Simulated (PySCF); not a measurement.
# C₆ coefficients of unlike pairs at PBE

Calculated with PySCF 2.14 from the dipole response of each species, C₆(A,B) = (3/π) ∫ α_A(iu) α_B(iu) du, in atomic units, from isotropic polarisabilities. For ions this is the dispersion term alone; charge-induced terms of lower order in 1/R come first.

```
species                configuration                                      basis      relativity  α (bohr³)  C₆ (like pair)
   Ba²⁺                    [Xe] (1S)             aug-cc-pwCVTZ-X2C (11s10p8d4f)   spin-free X2C      10.77           78.25
    Rn⁺  [Xe] 4f14 5d10 6s2 6p5 (2P)  aug-cc-pVQZ-PP with ECP60MDF (7s7p5d3f2g)  core potential      22.58           228.3
    B²⁺                [He] 2s1 (2S)                 aug-cc-pV5Z (7s6p5d4f3g2h)            none      6.982           9.266
```

(1) Estimate C₆ for Rn⁺ with Ba²⁺.

No spin-orbit coupling is included.

The other pairs:

```
     pair     C₆
 B²⁺, Rn⁺  42.42
B²⁺, Ba²⁺  22.88
```

## Answers

(1) The integral gives 131.7. The combination rule 2 C_A C_B / (C_A α_B/α_A + C_B α_A/α_B) gives 130.9 and the geometric mean 133.7.
